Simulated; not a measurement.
The gradient vanishes at this geometry of InHF (point group C∞v).

```xyz
3

In     0.0000     0.0000    -0.0163
H      0.0000     0.0000     2.0313
F      0.0000     0.0000    -2.0150
```
Charge 0, spin multiplicity 2.

Is this stationary point a minimum or a saddle point for frozen-core CCSD(T)/def2-TZVP with def2 ECPs, unrestricted as run? Give the evidence from the Hessian.

Saddle of order 2, 436i, 436i cm⁻¹. Vibrational wavenumbers (cm⁻¹): 436i, 436i, 519, 641. The lowest imaginary mode moves mainly H2. Stepping along it and relaxing lowers the energy by 17.0 kcal/mol: the bonds are kept, in a shape that is bent, 113° (that point against this one: H–In 1.77 against 2.05 Å; sorted bond angles differing by up to 67°, perhaps another electronic state), and the point group is then Cs (minimum). At the final point <S²> of the reference = 0.77. Frozen orbitals beyond the core potentials: 5. Spin–orbit coupling is left out, which matters for heavy atoms.
